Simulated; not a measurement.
Species: Au XIII. Configuration: [Kr] 4d10 4f14 5s1 5p6 (not the ground configuration).

Method: non-relativistic Kohn-Sham, PBE, spin-polarised, spherical densities, point nucleus; open shells are filled with parallel spins first (spin-orbit coupling, left out, can overturn this in heavy ions); relativity is left out, which matters for an element this heavy; computed with a radial shooting solver on a logarithmic mesh with Libxc functionals.

Energy parts (hartree):
part                       energy
total                 -17825.2037
kinetic                17821.3108
electron-nucleus      -41894.4974
Hartree                 6581.5274
exchange-correlation    -333.5445

Orbitals (lengths in bohr, moments of r in powers of bohr; r(90%) holds 90 % of the orbital's charge):
orbital  occ.  eigenvalue (hartree)  r(90%)
1s up       1             -2693.845  0.0341
1s down     1             -2693.838  0.0341
2s up       1             -456.5724   0.124
2s down     1             -456.5683   0.124
2p up       3             -439.2818   0.110
2p down     3             -439.2774   0.110
3s up       1             -113.1979   0.297
3s down     1             -113.1937   0.297
3p up       3             -105.0487   0.289
3p down     3             -105.0444   0.289
3d up       5             -89.85632   0.262
3d down     5             -89.85214   0.262
4s up       1             -30.33857   0.640
4s down     1             -30.33018   0.640
4p up       3             -26.81847   0.653
4p down     3             -26.80957   0.653
4d up       5             -20.34700   0.682
4d down     5             -20.33695   0.682
4f up       7             -11.65690   0.758
4f down     7             -11.64383   0.756
5s up       1             -10.73180    1.34
5s down     0             -10.67684    1.34
5p up       3              -9.48717    1.42
5p down     3              -9.43324    1.42

The highest occupied level is 5p down at -256.69 eV. The configuration is held as typed, so some empty levels lie below it. Summed over all electrons, <r^2> = 16.55 bohr^2, which gives a Langevin (diamagnetic) susceptibility term of -13.1 x 10^-6 cm^3/mol. The spin density at the nucleus is 221.5 e/bohr^3 (1s 0.5, 2s 0.2, 3s 0.1, 4s -0.1, 5s 220.8). Virial ratio -V/T = 2.00022. The density falls to 0.001 e/bohr^3 at r = 2.18 bohr. The electron density at the nucleus is 3.537e+05 e/bohr^3.

Time and hardware: the calculation behind this took 0.19 s of wall time on one thread (processor not recorded).
